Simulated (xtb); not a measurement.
Species: H2GeO, SMILES `[OH][GeH]` (charge 0, multiplicity 3).

Task: Give a relaxed geometry from GFN2-xTB (xtb).

Result: This is not unique; one that fits is the end point of this relaxation (other conformers can exist; outside a Z-matrix the atoms follow the SMILES, hydrogens last).
Bonds (Å): O1–Ge2 1.805, O1–H3 0.957, Ge2–H4 1.614. Angles (°): Ge2–O1–H3 119.7, O1–Ge2–H4 103.9.
